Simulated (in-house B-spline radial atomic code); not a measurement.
Atomic self-consistent-field run: the radium ion Ra³⁺. Computed with a B-spline radial code for spherical atoms: scalar-relativistic (X2C) r2SCAN, spin-polarised, spherical fractional occupations, Fermi nucleus of rms radius 5.7211 fm.

Command:
```bash
python run_scf.py task.json out
```
Settings (nuclear radius in fm, mass in u):
```
Z                88
configuration    [Xe] 4f14 5d10 6s2 6p5
hamiltonian      x2c
method           r2scan
spin_polarised   True
nucleus          fermi
rms_radius       5.7211
atomic_mass      226.02541
speed_of_light   137.035999084
```

Output (hartree, bohr):
```
 radial grid: 77 intervals, B-splines of order 8, outer radius 51.8919 bohr

 iter        energy (Eh)    residual
    1      -24979.599886    1.85e-01
    2      -24979.615728    2.85e-03
    3      -24979.615792    1.12e-03
    4      -24979.615795    5.52e-04
    5      -24979.615796    3.80e-05
    6      -24979.615796    9.00e-06
    7      -24979.615796    1.43e-06
    8      -24979.615796    1.95e-07

 total energy                    -24979.61580
 kinetic                           29930.3142
 electron-nucleus                 -63841.4310
 Hartree                            9378.4753
 exchange-correlation               -446.9742

 orbital      occ     eigenvalue          <r>       <r^2>       <1/r>       r_max
 1s up      1.000     -3815.8633    0.0136533 0.000267354     129.436    0.007731
 1s down    1.000     -3815.8613    0.0136533 0.000267354     129.436    0.007731
 2s up      1.000      -702.9862    0.0602234   0.0043689     30.8017     0.05144
 2s down    1.000      -702.9859    0.0602234   0.0043689     30.8017     0.05144
 2p up      3.000      -596.5578    0.0556257  0.00380749     23.3424     0.04283
 2p down    3.000      -596.5567    0.0556258  0.00380749     23.3424     0.04283
 3s up      1.000      -175.6061     0.157087      0.0284     10.9489       0.146
 3s down    1.000      -175.6054     0.157087      0.0284     10.9488       0.146
 3p up      3.000      -145.4236     0.159931      0.0298      8.9954       0.147
 3p down    3.000      -145.4227     0.159931      0.0298     8.99537       0.147
 3d up      5.000      -115.5595      0.14626   0.0250274     8.19163      0.1204
 3d down    5.000      -115.5586      0.14626   0.0250274     8.19163      0.1204
 4s up      1.000       -44.0701     0.343732    0.133484     4.58167      0.3265
 4s down    1.000       -44.0684     0.343732    0.133482     4.58158      0.3265
 4p up      3.000       -34.0866     0.367019    0.153158     3.88775      0.3454
 4p down    3.000       -34.0849     0.367013     0.15315     3.88775      0.3454
 4d up      5.000       -22.8611      0.38423    0.170144     3.45376      0.3506
 4d down    5.000       -22.8591     0.384212    0.170125     3.45387      0.3506
 5s up      1.000        -9.9112      0.73444    0.603155     1.95213      0.6909
 5s down    1.000        -9.9064     0.734651    0.603476     1.95136      0.6911
 5p up      3.000        -6.9127     0.824035    0.762762     1.64887      0.7637
 5p down    3.000        -6.9095     0.824047    0.762596     1.64839      0.7639
 4f up      7.000       -10.9938     0.388131    0.177612     3.08309       0.309
 4f down    7.000       -10.9916     0.388098     0.17758     3.08329       0.309
 5d up      5.000        -3.4792     0.995715     1.13024     1.32524       0.881
 5d down    5.000        -3.4738     0.993592     1.12459     1.32732      0.8809
 6s up      1.000        -2.1811      1.66171        3.08    0.798529       1.521
 6s down    1.000        -2.1462      1.65773     3.06792    0.802416       1.516
 6p up      3.000        -1.4700      1.98502     4.39981    0.647151       1.796
 6p down    2.000        -1.4319       1.9891     4.42313    0.646632       1.795
```

Run time, properties included: 0.67 s on 1 thread of Arm Neoverse V1, with other jobs on the host.

One-electron X2C: radii and densities carry no picture-change correction, so inner-shell <1/r> comes out high (for 1s by about 2 % at Z = 33, 5 % at 54, 10 % at 75, 30 % at 118) and <r> low.
